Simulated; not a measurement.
CH2I2, charge +1, doublet, at the geometry of the source list (a state made from the parent by changing its charge; the spin is typed, not shown lowest) (all electrons, no relativity).

Here is a job for the program.
Input:
```yaml
crystal:
  periodic: [false, false, false]
  atoms:
    - {symbol: I, position_ang: [-1.79350000, 0.95800000, -0.02460000]}
    - {symbol: C, position_ang: [-0.00220000, -0.21880000, 0.00700000]}
    - {symbol: I, position_ang: [1.81210000, 0.92210000, -0.03590000]}
    - {symbol: H, position_ang: [-0.00510000, -0.80190000, 0.92030000]}
    - {symbol: H, position_ang: [-0.01130000, -0.85940000, -0.86690000]}
basis:
  gaussian:
    orbitals: STO-3G
hamiltonian:
  xc: hf
total_charge: 1
magnetization: {spin_polarized: true, initial_magnetization: 1}
```

**Question.** What <S^2> does HF/STO-3G give?

**Answer.** 0.756

**Question.** Estimate the total energy that HF/STO-3G returns for this input.

**Answer.** -13739.6847 Eh

**Question.** Give the number of basis functions at the level HF/STO-3G.

**Answer.** 61

**Question.** Roughly what does it cost on one core?

**Answer.** around 15 core-seconds (rough).
